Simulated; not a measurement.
The gradient vanishes at this geometry of O(SiH3)2 (point group Cs).

```xyz
9

O     -0.0007     0.0000    -0.5540
Si     1.5710     0.0000    -0.0431
H      1.6414     0.0000     1.4526
H      2.2536    -1.2196    -0.5697
H      2.2536     1.2196    -0.5697
Si    -1.5707     0.0000    -0.0388
H     -2.4450     0.0000    -1.2475
H     -1.8515    -1.2170     0.7851
H     -1.8515     1.2170     0.7851
```
Charge 0, spin multiplicity 1.

Minimum or saddle, according to PBE/def2-TZVP, restricted?

First-order saddle, 55i cm⁻¹. Modes (cm⁻¹): 55i, 14, 92, 583, 688, 693, 706, 725, 919, 921, 921, 923, 927, 979, 1078, 2151, 2161, 2161, 2174, 2176, 2186. The lowest imaginary mode moves mainly H4, H5, H3, H8, H9. Stepping along it and relaxing lowers the energy by 0.79 kJ/mol: the bonds are kept, in a shape that is bent, 144° (that point against this one: another conformation, H–Si–O–Si torsions 58/59/62/178/179° against 0/60/120/180°), and the point group is then Cs (minimum).
